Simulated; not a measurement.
Pa3+, configuration [Rn] 5f2. All-electron calculation, scalar-relativistic Kohn-Sham, LDA (Slater exchange, Perdew-Wang correlation), spin-polarised, spherical densities, point nucleus; open shells are filled with parallel spins first (spin-orbit coupling, left out, can overturn this in heavy ions). Program: a radial shooting solver on a logarithmic mesh with Libxc functionals.

Normalised radial functions P(r) = r R(r), r in bohr:

```
   r/bohr * 6s down, o 6p down (the largest magnitude, 0.985, reaches the edge; | marks zero, & curves that meet)
 0.001547                             o *
 0.002063                             o  *
 0.002774                             o  *
 0.003729                             o  *
 0.004974                             |o  *
 0.006688                             |o *
 0.008991                             | o*
  0.01209                             | &
  0.01612                             *  o
  0.02168                          *  |   o
  0.02914                        *    |   o
  0.03918                        *    |   o
  0.05226                          *  | o
  0.07026                           o | *
  0.09447                        o    |      *
    0.127                       o     |     *
   0.1694                            *o
   0.2278                    *        |      o
   0.3062                      *      |       o
   0.4084                            o|     *
   0.5491                 o           |              *
   0.7382                   o         |    *
   0.9925             *               |     o
    1.324  *                          |                   o
     1.78       *                     |                       o
    2.393                   *         |               o
    3.217                          *  |      o
    4.291                             * o
    5.769                             &
```

6s down: eigenvalue -67.632 eV, 5 radial nodes at r = 0.0157, 0.0643, 0.165, 0.365, 0.796 bohr, <r> = 1.50 bohr, 90 % of the charge inside 2.13 bohr. 6p down: eigenvalue -44.002 eV, 4 radial nodes at r = 0.0604, 0.172, 0.397, 0.905 bohr, <r> = 1.83 bohr, 90 % of the charge inside 2.62 bohr.

The run behind this needed 0.27 s on one thread (processor not recorded).
